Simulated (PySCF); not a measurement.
## Homolysis of `[SiH3]C#C[SiH3]` (C2H6Si2), bond by bond

Parent: `[SiH3]C#C[SiH3]` (C2H6Si2). Numbering: `[SiH3:1][C:2]#[C:3][SiH3:4]`

Level of theory: M06-2X/def2-TZVP single points in PySCF, grid level 3; every species was optimised with PBE0-D3(BJ)/def2-SVP. Zero-point and thermal terms (298.15 K, 1 bar) come from unscaled PBE0-D3(BJ)/def2-SVP harmonic frequencies, with soft modes damped to free rotors in the entropy.

```
 bond  r / Å              radicals  BDE(298 K) / kJ/mol  BDFE / kJ/mol  D₀ / kJ/mol  Dₑ / kJ/mol
Si1–H  1.491  [SiH2]C#C[SiH3] + H•                  366            325          360          385
```

Homolysis to relaxed radicals in the gas phase; the table need not hold every single bond outside rings.

Note: radicals beside a multiple bond are drawn in one resonance form, and their spin spreads.

Structures, frequencies and single points took 7.2 min of wall time on 1 thread of Arm Neoverse V1 (shared host), launched as `OMP_NUM_THREADS=1 python redox_run.py task.json out`.

---

How strong are the bonds of gallium hydride?

Parent: gallium hydride, `[GaH3]` (GaH3). Non-hydrogen atoms are numbered in `[GaH3:1]`.

Energies: M06-2X/def2-TZVP (PySCF, density fitting, integration grid level 3) on PBE0-D3(BJ)/def2-SVP structures. Thermal corrections: PBE0-D3(BJ)/def2-SVP frequencies, unscaled, ideal gas at 298.15 K and 1 bar, quasi-RRHO entropy.

| bond | r / Å | radicals | BDE(298 K) / kJ/mol | BDFE / kJ/mol | D₀ / kJ/mol | Dₑ / kJ/mol |
| --- | --- | --- | --- | --- | --- | --- |
| Ga1–H | 1.571 | GaH2• + H• | 322 | 286 | 316 | 339 |

Homolysis to relaxed radicals in the gas phase.

Known limits: spin-orbit coupling is left out of the energies, which matters for open shells on the heavier atoms; atoms from Ga to Kr are treated without relativity.

Hardware: 1 thread of Arm Neoverse V1, shared with other jobs. Command: `OMP_NUM_THREADS=1 python redox_run.py task.json out`. Structures, frequencies and single points: 27 s.

---

# Homolysis of borane, bond by bond

Parent: borane, `B` (BH3). Numbering: `[BH3:1]`

Computed at M06-2X/def2-TZVP // PBE0-D3(BJ)/def2-SVP with PySCF (density fitting, grid level 3). Thermal corrections: PBE0-D3(BJ)/def2-SVP frequencies, unscaled, ideal gas at 298.15 K and 1 bar, quasi-RRHO entropy.

```tsv
bond	r / Å	radicals	BDE(298 K) / eV	BDFE / eV	D₀ / eV	Dₑ / eV
B1–H	1.207	BH2• + H•	4.50	4.13	4.44	4.75
```

Homolysis to relaxed radicals in the gas phase.
